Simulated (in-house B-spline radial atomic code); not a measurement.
Configurations of Fr3+, with energies counted from [Xe] 4f14 5d10 6s2 6p4. Level of theory: Dirac-Hartree-Fock, average of configuration, Fermi nucleus of rms radius 5.6951 fm; calculated with a B-spline radial code for spherical atoms. Energies include first-order Breit, QED and recoil terms.

Occupations are held fixed; configurations that lie above the ionisation limit could autoionise.

```json
{"configuration": "[Xe] 4f14 5d10 6s1 6p5", "E - E(ref) (eV)": "19.221", "highest orbital": "6p3/2", "its <r> (bohr)": "2.142"}
{"configuration": "[Xe] 4f14 5d10 6s2 6p3 8d1", "E - E(ref) (eV)": "33.419", "highest orbital": "8d5/2", "its <r> (bohr)": "9.618"}
{"configuration": "[Xe] 4f14 5d10 6s2 6p3 6g1", "E - E(ref) (eV)": "35.356", "highest orbital": "6g7/2", "its <r> (bohr)": "10.85"}
{"configuration": "[Xe] 4f14 5d10 6s1 6p4 7f1", "E - E(ref) (eV)": "53.051", "highest orbital": "7f7/2", "its <r> (bohr)": "9.326"}
{"configuration": "[Xe] 4f14 5d9 6s2 6p4 8s1", "E - E(ref) (eV)": "80.942", "highest orbital": "8s1/2", "its <r> (bohr)": "6.469"}
{"configuration": "[Xe] 4f14 5d9 6s2 6p4 6g1", "E - E(ref) (eV)": "87.696", "highest orbital": "6g7/2", "its <r> (bohr)": "10.83"}
{"configuration": "[Xe] 4f14 5d9 6s2 6p4 8f1", "E - E(ref) (eV)": "88.375", "highest orbital": "8f7/2", "its <r> (bohr)": "13.62"}
{"configuration": "[Kr] 4d9 4f14 5s2 5p6 5d10 6s2 6p4 9g1", "E - E(ref) (eV)": "618.17", "highest orbital": "9g7/2", "its <r> (bohr)": "27.57"}
```

Order these further configurations by energy, lowest first.
A. [Xe] 4f14 5d10 6s2 6p3 8s1
B. [Xe] 4f14 5d10 6s2 6p3 10d1
C. [Xe] 4f13 5d10 6s2 6p4 6d1
D. [Xe] 4f13 5d10 6s2 6p4 7s1
E. [Xe] 4f13 5d10 6s2 6p4 8g1

A (28.762 eV), B (37.282 eV), C (266.72 eV), D (267.51 eV), E (287.32 eV).

How far above the reference does [Xe] 4f13 5d10 6s2 6p4 8d1 lie?

282.58 eV; its least bound orbital is 8d5/2 with <r> = 9.451 bohr.

How far above the reference does [Xe] 4f13 5d10 6s2 6p4 10g1 lie?

288.56 eV; its least bound orbital is 10g7/2 with <r> = 34.66 bohr.

How far above the reference does [Xe] 4f14 5d9 6s2 6p4 10g1 lie?

91.598 eV; its least bound orbital is 10g7/2 with <r> = 34.65 bohr.

Time and hardware: 17 timed runs behind this needed 1.5 to 6.3 s of wall time each (median 1.7 s), on one thread (processor not recorded).
